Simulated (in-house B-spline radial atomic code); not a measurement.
Ionisation energies along the 37-electron series, configuration [Kr] 4d1, as differences of self-consistent energies. NIST's values go from ground level to ground level; the uncertainty of those that are theory runs from under 0.1 % in few-electron ions to several per cent in heavy many-electron ones. Computed with an all-electron radial atomic-structure program (B-spline basis): non-relativistic Hartree-Fock, average of the configuration, point nuclei.

For ions that NIST doesn't list, the configuration is carried over from the isoelectronic series.

This level leaves out relativity, spin-orbit splitting included, which matters for heavy ions.

```json
{"ion": "Cf61+", "configuration after": "[Ar] 3d10 4s2 4p6", "ionisation energy (eV)": "3918.5", "IE/(q+1)² (eV)": "1.0194", "-ε less Coulomb ΔSCF (eV)": "0.88062", "tabulated value (eV)": "3998", "tabulated kind": "tabulated theory", "computed minus tabulated (eV)": "-80"}
{"ion": "Es62+", "configuration after": "[Ar] 3d10 4s2 4p6", "ionisation energy (eV)": "4036.2", "IE/(q+1)² (eV)": "1.0169", "-ε less Coulomb ΔSCF (eV)": "0.88273", "tabulated value (eV)": "4120", "tabulated kind": "tabulated theory", "computed minus tabulated (eV)": "-84"}
{"ion": "Fm63+", "configuration after": "[Ar] 3d10 4s2 4p6", "ionisation energy (eV)": "4155.5", "IE/(q+1)² (eV)": "1.0145", "-ε less Coulomb ΔSCF (eV)": "0.88479", "tabulated value (eV)": "4245", "tabulated kind": "tabulated theory", "computed minus tabulated (eV)": "-89"}
{"ion": "Md64+", "configuration after": "[Ar] 3d10 4s2 4p6", "ionisation energy (eV)": "4276.6", "IE/(q+1)² (eV)": "1.0122", "-ε less Coulomb ΔSCF (eV)": "0.8868", "tabulated value (eV)": "4371", "tabulated kind": "tabulated theory", "computed minus tabulated (eV)": "-94"}
{"ion": "No65+", "configuration after": "[Ar] 3d10 4s2 4p6", "ionisation energy (eV)": "4399.4", "IE/(q+1)² (eV)": "1.01", "-ε less Coulomb ΔSCF (eV)": "0.88877", "tabulated value (eV)": "4500", "tabulated kind": "tabulated theory", "computed minus tabulated (eV)": "-101"}
{"ion": "Lr66+", "configuration after": "[Ar] 3d10 4s2 4p6", "ionisation energy (eV)": "4523.9", "IE/(q+1)² (eV)": "1.0078", "-ε less Coulomb ΔSCF (eV)": "0.89069", "tabulated value (eV)": "4630", "tabulated kind": "tabulated theory", "computed minus tabulated (eV)": "-106"}
{"ion": "Rf67+", "configuration after": "[Ar] 3d10 4s2 4p6", "ionisation energy (eV)": "4650.1", "IE/(q+1)² (eV)": "1.0057", "-ε less Coulomb ΔSCF (eV)": "0.89257", "tabulated value (eV)": "4760", "tabulated kind": "tabulated theory", "computed minus tabulated (eV)": "-110"}
{"ion": "Db68+", "configuration after": "[Ar] 3d10 4s2 4p6", "ionisation energy (eV)": "4778.0", "IE/(q+1)² (eV)": "1.0036", "-ε less Coulomb ΔSCF (eV)": "0.89441", "tabulated value (eV)": "4900", "tabulated kind": "tabulated theory", "computed minus tabulated (eV)": "-122"}
{"ion": "Sg69+", "configuration after": "[Ar] 3d10 4s2 4p6", "ionisation energy (eV)": "4907.7", "IE/(q+1)² (eV)": "1.0016", "-ε less Coulomb ΔSCF (eV)": "0.89622", "tabulated value (eV)": "5030", "tabulated kind": "tabulated theory", "computed minus tabulated (eV)": "-122"}
{"ion": "Bh70+", "configuration after": "[Ar] 3d10 4s2 4p6", "ionisation energy (eV)": "5039.0", "IE/(q+1)² (eV)": "0.9996", "-ε less Coulomb ΔSCF (eV)": "0.89798", "tabulated value (eV)": "5170", "tabulated kind": "tabulated theory", "computed minus tabulated (eV)": "-131"}
{"ion": "Hs71+", "configuration after": "[Ar] 3d10 4s2 4p6", "ionisation energy (eV)": "5172.0", "IE/(q+1)² (eV)": "0.99768", "-ε less Coulomb ΔSCF (eV)": "0.8997", "tabulated value (eV)": "5310", "tabulated kind": "tabulated theory", "computed minus tabulated (eV)": "-138"}
{"ion": "Mt72+", "configuration after": "[Ar] 3d10 4s2 4p6", "ionisation energy (eV)": "5306.7", "IE/(q+1)² (eV)": "0.99582", "-ε less Coulomb ΔSCF (eV)": "0.90139", "tabulated value (eV)": "5450", "tabulated kind": "tabulated theory", "computed minus tabulated (eV)": "-143"}
{"ion": "Ds73+", "configuration after": "[Ar] 3d10 4s2 4p6", "ionisation energy (eV)": "5443.1", "IE/(q+1)² (eV)": "0.994", "-ε less Coulomb ΔSCF (eV)": "0.90305", "tabulated value (eV)": "5600", "tabulated kind": "tabulated theory", "computed minus tabulated (eV)": "-157"}
{"ion": "Rg74+", "configuration after": "[Ar] 3d10 4s2 4p6", "ionisation energy (eV)": "5581.3", "IE/(q+1)² (eV)": "0.99223", "-ε less Coulomb ΔSCF (eV)": "0.90467", "tabulated value (eV)": "-", "tabulated kind": "-", "computed minus tabulated (eV)": "-"}
{"ion": "Cn75+", "configuration after": "[Ar] 3d10 4s2 4p6", "ionisation energy (eV)": "5721.1", "IE/(q+1)² (eV)": "0.9905", "-ε less Coulomb ΔSCF (eV)": "0.90626", "tabulated value (eV)": "-", "tabulated kind": "-", "computed minus tabulated (eV)": "-"}
{"ion": "Fl77+", "configuration after": "[Ar] 3d10 4s2 4p6", "ionisation energy (eV)": "6005.9", "IE/(q+1)² (eV)": "0.98716", "-ε less Coulomb ΔSCF (eV)": "0.90934", "tabulated value (eV)": "-", "tabulated kind": "-", "computed minus tabulated (eV)": "-"}
{"ion": "Mc78+", "configuration after": "[Ar] 3d10 4s2 4p6", "ionisation energy (eV)": "6150.8", "IE/(q+1)² (eV)": "0.98555", "-ε less Coulomb ΔSCF (eV)": "0.91084", "tabulated value (eV)": "-", "tabulated kind": "-", "computed minus tabulated (eV)": "-"}
{"ion": "Lv79+", "configuration after": "[Ar] 3d10 4s2 4p6", "ionisation energy (eV)": "6297.5", "IE/(q+1)² (eV)": "0.98398", "-ε less Coulomb ΔSCF (eV)": "0.91231", "tabulated value (eV)": "-", "tabulated kind": "-", "computed minus tabulated (eV)": "-"}
{"ion": "Ts80+", "configuration after": "[Ar] 3d10 4s2 4p6", "ionisation energy (eV)": "6445.8", "IE/(q+1)² (eV)": "0.98245", "-ε less Coulomb ΔSCF (eV)": "0.91375", "tabulated value (eV)": "-", "tabulated kind": "-", "computed minus tabulated (eV)": "-"}
{"ion": "Og81+", "configuration after": "[Ar] 3d10 4s2 4p6", "ionisation energy (eV)": "6595.9", "IE/(q+1)² (eV)": "0.98095", "-ε less Coulomb ΔSCF (eV)": "0.91516", "tabulated value (eV)": "-", "tabulated kind": "-", "computed minus tabulated (eV)": "-"}
```

Cost: 40 timed runs behind this took 0.03 to 0.19 s of wall time each (median 0.06 s), on one thread (processor not recorded).
